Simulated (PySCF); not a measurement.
Match each property card to its molecule.

Structures:
1. `CC(=O)CCC=O`
2. `C=CC1=C(C(=O)F)OC=C1`
3. `CC1=CC=CC12CC2`
4. `CCC[SiH2][SiH3]`

Card P (geometry GFN2-xTB):
- Rotational constants A, B, C: 4.203, 1.903, 1.738 GHz
- Static isotropic polarisability (PBE0/def2-SVPD): 64.9 au
- Point group: C1
- HOMO energy (PBE0/def2-SVPD): -7.40 eV
- Dipole moment (PBE0/def2-SVPD): 3.11 D

Card Q (geometry GFN2-xTB):
* Rotational constants A, B, C: 2.018, 1.205, 0.755 GHz
* Static isotropic polarisability (PBE0/def2-SVPD): 93.2 au
* Strongest line among the 8 lowest singlet transitions (TDDFT PBE0/def2-SVPD): S1 at 4.67 eV (265 nm, f = 0.386)
* Isotropic shieldings of nuclei other than C and H, by class (GIAO PBE0/pcSseg-1): -77 (1 O), 35 (1 O), 141 (1 F) ppm
* Lowest singlet excitation (TDDFT PBE0/def2-SVPD): 4.67 eV (265 nm, f = 0.386)
* Lowest triplet excitation (Tamm–Dancoff) (TDA PBE0/def2-SVPD): 2.82 eV
* Point group: Cs

Card R (geometry GFN2-xTB):
* Rotational constants A, B, C: 2.940, 2.442, 1.501 GHz
* Static isotropic polarisability (PBE0/def2-SVPD): 89.2 au
* Dipole moment (PBE0/def2-SVPD): 1.18 D
* Lowest singlet excitation (TDDFT PBE0/def2-SVPD): 4.70 eV (264 nm, f = 0.083)
* Lowest triplet excitation (Tamm–Dancoff) (TDA PBE0/def2-SVPD): 2.93 eV
* Point group: Cs
* HOMO energy (PBE0/def2-SVPD): -5.90 eV

Card S (geometry PBE0-D3(BJ)/def2-SVP):
- Rotational constants A, B, C: 4.979, 1.286, 1.098 GHz
- HOMO energy (PBE0/pcSseg-1): -8.03 eV
- Isotropic shieldings of nuclei other than C and H, by class (GIAO PBE0/pcSseg-1): 419 (1 Si), 462 (1 Si) ppm
- 13C chemical shifts (computed TMS as zero) by class (GIAO PBE0/pcSseg-1): 23.0 (1 C), 20.3 (1 C), 12.4 (1 C) ppm

Species are written as SMILES; each is one conformer at its optimised geometry, gas phase, non-relativistic unless stated. Electronic properties by PySCF. NMR classes are plain means over equivalent atoms (diastereotopic ones count apart unless rotation or inversion swaps them), as if these changed places fast.

Which card belongs to which structure?

P = 1, Q = 2, R = 3, S = 4. What ties each card to its structure:
- 1 (card P), C5H8O2, monoisotopic mass 100.1 u, 7 heavy atoms: an asymmetric top with C = 1.738 GHz, the highest such constant on the cards; polarisability 64.9 au for 54 electrons, the smallest shown; dipole 3.11 D.
- 2 (card Q), C7H5FO2, monoisotopic mass 140.0 u, 10 heavy atoms: an asymmetric top with C = 0.755 GHz, the lowest such constant on the cards; polarisability 93.2 au for 72 electrons, the largest shown.
- 3 (card R), C8H10, monoisotopic mass 106.1 u, 8 heavy atoms: an asymmetric top with C = 1.501 GHz; polarisability 89.2 au for 58 electrons; dipole 1.18 D.
- 4 (card S), C3H12Si2, monoisotopic mass 104.0 u, 5 heavy atoms: 3 C in 3 classes; the least shielded carbon (23.0 ppm) is a chain CH2 carbon; an asymmetric top with C = 1.098 GHz.

Wall times: PBE0/pcSseg-1 NMR shielding (2 runs, 15 to 17 atoms), 17 to 30 s each; PBE0-D3(BJ)/def2-SVP geometry optimisation (17 atoms), 37 s; TDDFT PBE0/def2-SVPD (3 runs, 15 to 18 atoms), 32 to 72 s each. They ran on one thread of various Arm Neoverse and Intel Xeon processors (where recorded). The times give a sense of scale, and aren't a controlled comparison. Some hosts were shared, so the times are rough.
